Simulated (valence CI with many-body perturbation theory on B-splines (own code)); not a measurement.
## Energy levels of Mc XXXV

Computed by configuration interaction combined with many-body perturbation theory (CI+MBPT): three valence electrons over a frozen Dirac-Fock core [Xe] 4f14 5d10, a basis of 7 s, 7 p, 7 d, 7 f, 4 g, 2 h functions for each j, with the one-electron correlation potential Σ1 (screened to all orders), the two-electron term Σ2, the three-electron term Σ3, Breit, model QED; selected single and double excitations, second order for the rest, scaled by the run's own slope (own B-spline code, finite nucleus).

No measured spectrum was set against this ion. As an estimate, large intervals hold to a few tenths of a per cent, small ones and those within an open d or f shell to about a per cent. Excitations out of the core, of the other parity, are not computed and may begin above about 173 eV (a cautious bound); beyond it only levels of the ground parity were kept, without lifetimes. The start configuration was taken from a lighter ion of the sequence.

Levels 91 to 135 of 148, with energies above the lowest level, (5f5/2^3) J=9/2. "Leading %" is the weight of the configuration and term that name the level; weights of strongly mixed levels are sums over their largest components and can fall short. In the jj column 3d3/2^4 stands for four electrons in 3d with j = 3/2. Lifetimes count E1, E2, E3, M1 and M2 decay at the calculated energies, and are blank where another channel may lead or the interval is too uncertain; long ones can be off by a factor of two.

| No. | Configuration | Term | J | E (cm⁻¹) | Leading % | Lifetime | Second component | Leading jj |
| --- | --- | --- | --- | --- | --- | --- | --- | --- |
| 91 | 5f6s6p | ⁴F | 3/2 | 852650 | 49 | 98.5 ps | 40 % 5f6s6p ²D | 5f5/2 6s 6p1/2 (100 %) |
| 92 | 5f6s6p | ²D | 5/2 | 853540 | 29 | 94.0 ps | 19 % 5f6s6p ⁴D | 5f5/2 6s 6p1/2 (99 %) |
| 93 | 5f²6p | ²P° | 3/2 | 856060 | 30 | 46.6 ps | 23 % 5f²6p ²D° | 5f7/2^2 6p1/2 (99 %) |
| 94 | 5f²6p | ²F° | 5/2 | 859770 | 39 | 46.9 ps | 30 % 5f²6p ²D° | 5f7/2^2 6p1/2 (99 %) |
| 95 | 5f²6p | ²P° | 1/2 | 907590 | 76 | 48.9 ps | 16 % 5f²6p ⁴D° | 5f7/2^2 6p1/2 (95 %) |
| 96 | 5f6s6p | ⁴D | 7/2 | 911040 | 38 | 1.44 ns | 28 % 5f6s6p ⁴F | 5f7/2 6s 6p1/2 (100 %) |
| 97 | 5f6s6p | ²G | 9/2 | 939200 | 40 | 97.9 ps | 32 % 5f6s6p ⁴G | 5f7/2 6s 6p1/2 (100 %) |
| 98 | 5f6s6p | ²D | 5/2 | 944030 | 41 | 92.9 ps | 31 % 5f6s6p ²F | 5f7/2 6s 6p1/2 (99 %) |
| 99 | 5f6s6p | ²G | 7/2 | 944640 | 44 | 87.5 ps | 28 % 5f6s6p ²F | 5f7/2 6s 6p1/2 (99 %) |
| 100 | 6s²6p | ²P° | 1/2 | 1060600 | 98 | 552 ps |  | 6s^2 6p1/2 (98 %) |
| 101 | 5f6p² | ²F° | 5/2 | 1316000 | 41 | 19.6 ps | 30 % 5f6p² ⁴G° | 5f5/2 6p1/2^2 (99 %) |
| 102 | 5f6p² | ²F° | 7/2 | 1411400 | 37 |  | 17 % 5f6p² ²G° | 5f7/2 6p1/2^2 (99 %) |
| 103 | 5f²6p | ⁴H° | 7/2 | 1518500 | 36 |  | 21 % 5f²6p ²G° | 5f5/2^2 6p3/2 (99 %) |
| 104 | 5f²6p | ²H° | 9/2 | 1521100 | 33 |  | 30 % 5f²6p ⁴H° | 5f5/2^2 6p3/2 (98 %) |
| 105 | 5f²6p | ²I° | 11/2 | 1533800 | 39 |  | 30 % 5f²6p ⁴I° | 5f5/2^2 6p3/2 (98 %) |
| 106 | 5f²6p | ⁴G° | 5/2 | 1534000 | 72 |  | 20 % 5f²6p ²F° | 5f5/2^2 6p3/2 (100 %) |
| 107 | 5f²6p | ⁴D° | 1/2 | 1537800 | 65 |  | 30 % 5f²6p ²P° | 5f5/2^2 6p3/2 (99 %) |
| 108 | 5f²6p | ⁴F° | 3/2 | 1539100 | 29 |  | 26 % 5f²6p ⁴D° | 5f5/2^2 6p3/2 (98 %) |
| 109 | 5f²6p | ²G° | 7/2 | 1550100 | 28 |  | 25 % 5f²6p ²F° | 5f5/2^2 6p3/2 (97 %) |
| 110 | 5f²6p | ⁴F° | 5/2 | 1554100 | 32 |  | 18 % 5f²6p ²D° | 5f5/2^2 6p3/2 (95 %) |
| 111 | 5f²6p | ²P° | 3/2 | 1596700 | 25 |  | 21 % 5f²6p ⁴P° | 5f5/2^2 6p3/2 (90 %) |
| 112 | 5f²6p | ⁴G° | 9/2 | 1604300 | 42 |  | 28 % 5f²6p ²H° | 5f5/2 5f7/2 6p3/2 (100 %) |
| 113 | 5f²6p | ⁴H° | 11/2 | 1605000 | 46 |  | 16 % 5f²6p ²H° | 5f5/2 5f7/2 6p3/2 (99 %) |
| 114 | 5f²6p | ⁴I° | 13/2 | 1612800 | 68 |  | 19 % 5f²6p ²I° | 5f5/2 5f7/2 6p3/2 (98 %) |
| 115 | 5f²6p | ⁴G° | 7/2 | 1617000 | 35 |  | 29 % 5f²6p ²G° | 5f5/2 5f7/2 6p3/2 (100 %) |
| 116 | 5f²6p | ⁴D° | 3/2 | 1618300 | 44 |  | 37 % 5f²6p ²D° | 5f5/2 5f7/2 6p3/2 (98 %) |
| 117 | 5f²6p | ²F° | 7/2 | 1618500 | 34 |  | 20 % 5f²6p ²G° | 5f5/2 5f7/2 6p3/2 (99 %) |
| 118 | 5f²6p | ⁴G° | 11/2 | 1619200 | 38 |  | 25 % 5f²6p ²H° | 5f5/2 5f7/2 6p3/2 (97 %) |
| 119 | 5f²6p | ²G° | 9/2 | 1621300 | 32 |  | 28 % 5f²6p ⁴F° | 5f5/2 5f7/2 6p3/2 (99 %) |
| 120 | 5f²6p | ⁴D° | 5/2 | 1621400 | 38 |  | 36 % 5f²6p ²F° | 5f5/2 5f7/2 6p3/2 (99 %) |
| 121 | 5f²6p | ²F° | 5/2 | 1624700 | 31 |  | 17 % 5f²6p ²D° | 5f5/2 5f7/2 6p3/2 (98 %) |
| 122 | 5f²6p | ⁴G° | 9/2 | 1624800 | 48 |  | 29 % 5f²6p ²G° | 5f5/2 5f7/2 6p3/2 (99 %) |
| 123 | 5f²6p | ²S° | 1/2 | 1633400 | 39 |  | 22 % 5f²6p ⁴P° | 5f5/2 5f7/2 6p3/2 (99 %) |
| 124 | 5f²6p | ²G° | 7/2 | 1634700 | 31 |  | 28 % 5f²6p ⁴F° | 5f5/2 5f7/2 6p3/2 (99 %) |
| 125 | 5f²6p | ²I° | 13/2 | 1636900 | 65 |  | 21 % 5f²6p ²K° | 5f5/2 5f7/2 6p3/2 (98 %) |
| 126 | 5f²6p | ²H° | 11/2 | 1640300 | 42 |  | 37 % 5f²6p ²I° | 5f5/2 5f7/2 6p3/2 (96 %) |
| 127 | 5f²6p | ²P° | 3/2 | 1643900 | 31 |  | 30 % 5f²6p ⁴S° | 5f5/2 5f7/2 6p3/2 (93 %) |
| 128 | 5f²6p | ⁴D° | 7/2 | 1647800 | 46 |  | 19 % 5f²6p ²G° | 5f5/2 5f7/2 6p3/2 (98 %) |
| 129 | 5f²6p | ²K° | 15/2 | 1649800 | 55 |  | 44 % 5f²6p ⁴I° | 5f5/2 5f7/2 6p3/2 (88 %) |
| 130 | 5f²6p | ²D° | 5/2 | 1657800 | 41 |  | 16 % 5f²6p ²F° | 5f5/2 5f7/2 6p3/2 (96 %) |
| 131 | 5f²6p | ⁴D° | 5/2 | 1662000 | 49 |  | 37 % 5f²6p ⁴P° | 5f5/2 5f7/2 6p3/2 (99 %) |
| 132 | 5f²6p | ²H° | 9/2 | 1667200 | 61 |  | 27 % 5f²6p ²G° | 5f5/2 5f7/2 6p3/2 (91 %) |
| 133 | 5f²6p | ²D° | 3/2 | 1667500 | 51 |  | 20 % 5f²6p ⁴P° | 5f5/2 5f7/2 6p3/2 (96 %) |
| 134 | 5f²6p | ²P° | 1/2 | 1678000 | 62 |  | 15 % 5f²6p ⁴P° | 5f5/2 5f7/2 6p3/2 (95 %) |
| 135 | 5f²6p | ⁴H° | 13/2 | 1699800 | 49 |  | 42 % 5f²6p ²I° | 5f7/2^2 6p3/2 (97 %) |

Where two levels of one J and parity lie close, their mixing, g and order are uncertain.

The run behind this took 96 s on one thread of Intel Xeon at 2.3 GHz. The host was shared with other jobs.
